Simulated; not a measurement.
Species: the bromine ion Br13+. Configuration: [Ar] 3d4.

Calculated with a radial shooting solver on a logarithmic mesh with Libxc functionals: scalar-relativistic Kohn-Sham, exchange-only PBE, spin-polarised, spherical densities, finite nucleus; open shells are filled with parallel spins first; Fermi nuclear charge, rms radius 4.1629 fm.

Energy parts (eV):
part                   energy
total              -68809.341
kinetic             70387.201
electron-nucleus  -157438.217
Hartree             20384.440
exchange            -2142.765

Orbitals (lengths in bohr, moments of r in powers of bohr):
1s up: occ. 1; eigenvalue (eV) -13707.30; <r^4> 0.00001562; <r> 0.04275
1s down: occ. 1; eigenvalue (eV) -13707.28; <r^4> 0.00001561; <r> 0.04275
2s up: occ. 1; eigenvalue (eV) -2126.242; <r^4> 0.003062; <r> 0.1892
2s down: occ. 1; eigenvalue (eV) -2119.792; <r^4> 0.003036; <r> 0.1888
2p up: occ. 3; eigenvalue (eV) -1921.822; <r^4> 0.002218; <r> 0.1652
2p down: occ. 3; eigenvalue (eV) -1917.016; <r^4> 0.002193; <r> 0.1648
3s up: occ. 1; eigenvalue (eV) -582.8847; <r^4> 0.1370; <r> 0.5136
3s down: occ. 1; eigenvalue (eV) -573.5598; <r^4> 0.1402; <r> 0.5163
3p up: occ. 3; eigenvalue (eV) -517.4229; <r^4> 0.1452; <r> 0.5119
3p down: occ. 3; eigenvalue (eV) -507.9956; <r^4> 0.1495; <r> 0.5154
3d up: occ. 4; eigenvalue (eV) -413.9977; <r^4> 0.1361; <r> 0.4828
3d down: occ. 0; eigenvalue (eV) -403.4163; <r^4> 0.1436; <r> 0.4881

The highest occupied level is 3d up at -414.00 eV. The electron density at the nucleus is 4.504e+04 e/bohr^3 (large components only). Summed over all electrons, <r^2> = 3.827 bohr^2, which gives a Langevin (diamagnetic) susceptibility term of -3.03 x 10^-6 cm^3/mol. The spin density at the nucleus is -3.023 e/bohr^3 (1s -0.259, 2s -9.753, 3s 6.989). Spin moment in Bohr magnetons: 4. For comparison, the ionisation energy in NIST's Atomic Spectra Database is 436 eV (theoretical). In exact Kohn-Sham theory the highest level is minus the ionisation energy, but local and semilocal functionals leave it too shallow, through self-interaction and a potential that decays too fast; potentials with the right tail come closer.

Run time: the run behind this took 0.12 s on one thread (processor not recorded).
